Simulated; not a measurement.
Relaxation of trans-NiH2(NCMe)2 (C₄H₈N₂Ni) with RKS PBE0-D4/def2-SVP.

```sh
$ dft run in.yaml --threads 4 --pin off --events-out ev --progress --plain --max-ram 4787MiB
```

```yaml
crystal:
  periodic: [false, false, false]
  atoms:
    - {symbol: C, position_ang: [-0.008670, 2.828440, -0.005170]}
    - {symbol: C, position_ang: [-0.012160, 4.261270, -0.006660]}
    - {symbol: C, position_ang: [0.008730, -2.828530, 0.005060]}
    - {symbol: C, position_ang: [0.014360, -4.261360, 0.006210]}
    - {symbol: N, position_ang: [-0.006090, 1.677460, -0.001620]}
    - {symbol: N, position_ang: [0.003990, -1.677390, 0.002840]}
    - {symbol: Ni, position_ang: [-0.000780, 0.000050, 0.000460]}
    - {symbol: H, position_ang: [1.536710, 0.005030, 0.021540]}
    - {symbol: H, position_ang: [-0.124830, 4.621630, 1.015930]}
    - {symbol: H, position_ang: [-0.843780, 4.629110, -0.607910]}
    - {symbol: H, position_ang: [0.925890, 4.635920, -0.416760]}
    - {symbol: H, position_ang: [-1.538730, -0.004770, -0.020450]}
    - {symbol: H, position_ang: [-0.029820, -4.621580, -1.021640]}
    - {symbol: H, position_ang: [-0.851570, -4.635310, 0.552790]}
    - {symbol: H, position_ang: [0.926770, -4.629970, 0.475370]}
basis:
  gaussian: {orbitals: def2-SVP}
hamiltonian: {xc: pbe0, dispersion: d4}
scf: {lower_state_search: "off"}
output: {orbitals: {seedname: orbitals}}
relax: {f_tol: 0.02, max_steps: 100}
```

Hardware: 4 threads of Arm Neoverse V1 on a shared host. Wall time 16 s.

Positions (Å) and forces (eV/Å) at steps 1, 2, 3, 4, 5 of 5:

```xyz
15
step=1 energy=-48274.1624 eV
C    -0.009    2.828   -0.005   -0.005    0.318    0.010
C    -0.012    4.261   -0.007    0.008    0.026   -0.025
C     0.009   -2.829    0.005   -0.002   -0.297   -0.005
C     0.014   -4.261    0.006    0.004   -0.025    0.025
N    -0.006    1.677   -0.002   -0.003    1.779   -0.004
N     0.004   -1.677    0.003    0.011   -1.799   -0.001
Ni   -0.001    0.000    0.000   -0.011   -0.001    0.002
H     1.537    0.005    0.022   -0.190   -0.001   -0.003
H    -0.125    4.622    1.016   -0.035    0.206    0.305
H    -0.844    4.629   -0.608   -0.252    0.215   -0.173
H     0.926    4.636   -0.417    0.280    0.219   -0.116
H    -1.539   -0.005   -0.020    0.195    0.001    0.003
H    -0.030   -4.622   -1.022   -0.014   -0.208   -0.307
H    -0.852   -4.635    0.553   -0.260   -0.217    0.157
H     0.927   -4.630    0.475    0.274   -0.216    0.134
15
step=2 energy=-48274.3645 eV
C    -0.009    2.877   -0.005    0.000   -0.359    0.003
C    -0.012    4.320   -0.007    0.002    0.022   -0.006
C     0.009   -2.877    0.005   -0.003    0.357    0.002
C     0.015   -4.320    0.007    0.001   -0.022    0.005
N    -0.006    1.718   -0.002   -0.002    1.680   -0.005
N     0.004   -1.718    0.003    0.010   -1.678    0.000
Ni   -0.001    0.000    0.001   -0.007    0.000    0.002
H     1.527    0.005    0.021   -0.053    0.000   -0.001
H    -0.125    4.691    1.019   -0.009    0.054    0.083
H    -0.847    4.700   -0.610   -0.066    0.053   -0.046
H     0.929    4.707   -0.418    0.073    0.054   -0.031
H    -1.529   -0.005   -0.020    0.056    0.000    0.001
H    -0.030   -4.691   -1.025   -0.004   -0.055   -0.083
H    -0.855   -4.706    0.554   -0.068   -0.054    0.042
H     0.931   -4.701    0.477    0.071   -0.053    0.036
15
step=3 energy=-48274.4588 eV
C    -0.009    2.927   -0.005    0.000    0.050   -0.002
C    -0.012    4.375   -0.008   -0.003    0.032    0.008
C     0.009   -2.927    0.005   -0.001   -0.048    0.005
C     0.015   -4.375    0.007   -0.001   -0.032   -0.009
N    -0.006    1.771   -0.002    0.000    0.264   -0.002
N     0.005   -1.771    0.003    0.003   -0.265   -0.001
Ni   -0.001    0.000    0.001   -0.001   -0.001    0.001
H     1.521    0.005    0.021    0.041    0.000    0.001
H    -0.126    4.750    1.021    0.002   -0.013   -0.011
H    -0.849    4.759   -0.611    0.009   -0.017    0.004
H     0.931    4.766   -0.419   -0.009   -0.017    0.002
H    -1.524   -0.005   -0.020   -0.041    0.000   -0.001
H    -0.030   -4.751   -1.027    0.001    0.013    0.011
H    -0.856   -4.765    0.555    0.009    0.017   -0.003
H     0.932   -4.760    0.478   -0.009    0.017   -0.003
15
step=4 energy=-48274.4638 eV
C    -0.009    2.941   -0.005    0.000   -0.001    0.001
C    -0.012    4.389   -0.007   -0.001    0.015    0.003
C     0.009   -2.941    0.005   -0.001    0.001    0.001
C     0.015   -4.389    0.007    0.000   -0.015   -0.003
N    -0.006    1.786   -0.002    0.000    0.030   -0.001
N     0.005   -1.786    0.003    0.001   -0.030   -0.001
Ni   -0.001    0.000    0.001    0.000    0.000    0.001
H     1.524    0.005    0.021    0.021    0.000    0.000
H    -0.126    4.764    1.021    0.000   -0.003   -0.002
H    -0.849    4.771   -0.611    0.001   -0.004    0.000
H     0.931    4.778   -0.419    0.000   -0.004    0.000
H    -1.526   -0.005   -0.020   -0.021    0.000    0.000
H    -0.029   -4.764   -1.027    0.000    0.003    0.002
H    -0.856   -4.777    0.555    0.000    0.004    0.000
H     0.932   -4.772    0.478    0.000    0.004    0.000
15
step=5 energy=-48274.4639 eV
C    -0.009    2.943   -0.005    0.000   -0.003    0.002
C    -0.012    4.391   -0.007    0.000    0.005    0.000
C     0.009   -2.943    0.005   -0.001    0.003    0.000
C     0.015   -4.391    0.007    0.000   -0.005    0.000
N    -0.006    1.788   -0.002    0.000    0.000   -0.001
N     0.005   -1.788    0.003    0.001    0.000   -0.001
Ni   -0.001    0.000    0.001    0.000    0.000    0.000
H     1.525    0.005    0.021    0.005    0.000    0.000
H    -0.126    4.766    1.021    0.000    0.000    0.000
H    -0.849    4.773   -0.611    0.000   -0.001    0.000
H     0.931    4.780   -0.419    0.000   -0.001    0.000
H    -1.527   -0.005   -0.020   -0.005    0.000    0.000
H    -0.029   -4.766   -1.027    0.000    0.001    0.000
H    -0.856   -4.779    0.556    0.000    0.001    0.000
H     0.932   -4.774    0.478    0.000    0.001    0.000
```

The restricted singlet is unstable towards broken spin symmetry in Hartree–Fock (as tested in another run); at PBE0-D4/def2-SVP this wasn't settled. The relaxation made no stability test and no search for a lower SCF solution. No other spin state of charge 0 was run. Another isomer (singlet) lies 0.35 eV lower at PBE0-D4/def2-TZVP; other spin states weren't run for this one.
